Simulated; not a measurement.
Pulling on the O4–H5 bond in AlFH2O (SMILES [OH][AlH][F]) (multiplicity 1 held, fragments rigid). Energies count from the point at 0.958 Å.
Geometry at that point (charge 0, multiplicity 1):
```xyz
5

Al    -0.2244    -0.3699     0.1214
H     -1.0285    -1.6418     0.5186
F      1.2464    -0.0753     0.8183
O     -0.8547     0.7027    -1.0173
H     -0.4341     1.5074    -1.3228
```

R- and RO- levels are restricted; in cc, def2 and unpolarised 6-31G sets they are followed outwards from rest. Active spaces are followed from a long bond inwards. Curves can end on different states.

Frozen-core correlation.

Programs: an electronic-structure code with Gaussian orbitals.

R-PBE/cc-pV(T+d)Z gives 154.44 kcal/mol for the energy at R = 3.066 Å.

**Question.** How do the other levels lie against it? Give each less PBE: R-r2SCAN/cc-pV(T+d)Z, R-B3LYP/cc-pV(T+d)Z, R-wB97X-V/cc-pV(T+d)Z, R-MP2/cc-pV(T+d)Z, R-CCSD(T)/cc-pV(T+d)Z, SC-NEVPT2 on CASSCF(4,3)/cc-pV(T+d)Z, FIC-MRCISD+Q on CASSCF(4,3)/cc-pV(T+d)Z.

**Answer.** R-r2SCAN/cc-pV(T+d)Z 11.63; R-B3LYP/cc-pV(T+d)Z 14.62; R-wB97X-V/cc-pV(T+d)Z 38.51; R-MP2/cc-pV(T+d)Z -4.62; R-CCSD(T)/cc-pV(T+d)Z -35.51; SC-NEVPT2 on CASSCF(4,3)/cc-pV(T+d)Z -23.82; FIC-MRCISD+Q on CASSCF(4,3)/cc-pV(T+d)Z -27.66 kcal/mol. 3 of 7 lie above PBE; the widest gap is to R-wB97X-V/cc-pV(T+d)Z. With the bond this far stretched, CCSD(T) on a closed-shell reference breaks down: its value, below both multireference levels, shows a failure of the method and is not the bond's true energy.

Doubts at one or more of the structures used: a restricted determinant that unrestricted orbitals would lower (R-PBE/cc-pV(T+d)Z, R-r2SCAN/cc-pV(T+d)Z, R-B3LYP/cc-pV(T+d)Z, R-wB97X-V/cc-pV(T+d)Z, R-MP2/cc-pV(T+d)Z, R-CCSD(T)/cc-pV(T+d)Z); other coupled-cluster roots lie near (R-CCSD(T)/cc-pV(T+d)Z); active orbitals that take no part (SC-NEVPT2 on CASSCF(4,3)/cc-pV(T+d)Z, FIC-MRCISD+Q on CASSCF(4,3)/cc-pV(T+d)Z).
